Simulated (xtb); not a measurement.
xtb input:

```bash
xtb mol.xyz --gfn 2 --sp --chrg -1 --uhf 0
```
mol.xyz:
```
13

C     -2.12477353     0.72416843     0.34069924
C     -0.87312851    -0.05030134    -0.02551556
C      0.27149085     0.08131416     0.97883508
C      1.63644587    -0.20901108     0.39466978
Cl     2.04733866     1.42714919    -0.62413567
Cl    -1.35772038    -1.82082242    -0.25003808
H     -1.88027002     1.78909478     0.37696025
H     -2.92118613     0.56984701    -0.38934388
H     -2.49334869     0.42485607     1.32479228
H     -0.50849688     0.23583798    -1.00884687
H      0.10304407    -0.63264981     1.79619893
H      0.15459147     1.09331469     1.42055666
H      2.36194704    -0.06487666     1.20850526
```

Q: Which total energy does the run end on?

A: -21.38518 Eh (GFN2-xTB).
